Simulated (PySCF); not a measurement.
All of these have the formula C4H9BN2. Method: TDDFT wB97X-D/def2-SVPD, vertical, gas phase, core orbitals frozen in the response in PySCF 2.14.0, density-fitted response routines. Geometries: PBE0-D3(BJ)/def2-SVP; one conformer of each isolated species. Triplets are in the Tamm–Dancoff approximation.

Question: Rank by computed HOMO–LUMO gap, highest first.
A. `C#CB(N)NCC`
B. `C=C[C@@H]1CNBN1`
C. `C=CN1BNCC1`
D. `CC#CB(N)NC`
E. `C=C[B@H-](C#N)[NH2+]C`
F. `C=C(C#N)C[BH2-][NH3+]`

Answer: E (10.53 eV), A (10.40 eV), D (10.24 eV), B (9.98 eV), F (9.75 eV), C (9.58 eV).

```
               SMILES  gap (eV)  first f ≥ 0.01 (nm)  α (au)  f (S1)  HOMO (eV)  S1 (eV)      S1 mainly
C=C[B@H-](C#N)[NH2+]C     10.53                  192    77.2   0.015      -9.30     6.47      H→L (89%)
           C#CB(N)NCC     10.40                  197    78.9   0.000      -8.55     5.92  H-2→L+1 (88%)
           CC#CB(N)NC     10.24                  199    81.1   0.000      -8.36     5.80  H-2→L+1 (94%)
      C=C[C@@H]1CNBN1      9.98                  214    76.6   0.023      -8.03     5.81      H→L (94%)
C=C(C#N)C[BH2-][NH3+]      9.75                  211    80.9   0.289      -9.17     5.88      H→L (95%)
           C=CN1BNCC1      9.58                  214    79.3   0.024      -7.54     5.78      H→L (81%)
```

H and L stand for HOMO and LUMO.

Time and hardware: 6 timed runs behind this (TDDFT wB97X-D/def2-SVPD; inputs of 16 atoms) needed 78 s to 6.3 min of wall time each (median 2.4 min), on one thread of various AMD EPYC, Arm Neoverse and Intel Xeon processors. The hosts were shared, so the times are rough.
